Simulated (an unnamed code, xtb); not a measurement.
One start, two levels: SbF5 (intended: SMILES [F][Sb]([F])([F])([F])[F]), every atom displaced at random, sigma 0.10 A.

```xyz
6

Sb    -0.0345     0.1263    -0.1013
F      1.0935     1.5905    -0.0902
F     -0.9943    -1.5186     0.3104
F     -1.3693     1.0565     0.5853
F     -0.0059    -0.5972    -1.8297
F      1.3104    -0.6574     1.1255
```
Charge 0, spin multiplicity 1.

With GFN2-xTB in xtb the first stationary point (minimum) lies 8.49 kcal/mol below the start; the intended bonds are there; point group D3h.

What does B3LYP (VWN5)/def2-TZVP with def2 ECPs, restricted as run in the unnamed code give from the same start?

The same connectivity: the first stationary point (minimum) lies 17.5 kcal/mol below the start; the intended bonds are there; point group D3h.
Bond lengths (Å): Sb1–F2 1.874, Sb1–F3 1.874, Sb1–F4 1.864, Sb1–F5 1.864, Sb1–F6 1.864; angles (°): F2–Sb1–F3 180.0, F2–Sb1–F4 90.0, F2–Sb1–F5 90.0, F2–Sb1–F6 90.0, F3–Sb1–F4 90.0, F3–Sb1–F5 90.0, F3–Sb1–F6 90.0, F4–Sb1–F5 120.0, F4–Sb1–F6 120.0, F5–Sb1–F6 120.0.  Bonds are judged by distance (1.2 times the sum of covalent radii, 1.32 for bridging hydrogen, 1.5 where pieces are held stiffly; atoms across a flat four-ring of two O, N, S or halogen bridges, and doubly bridged s-block atoms, are not joined).
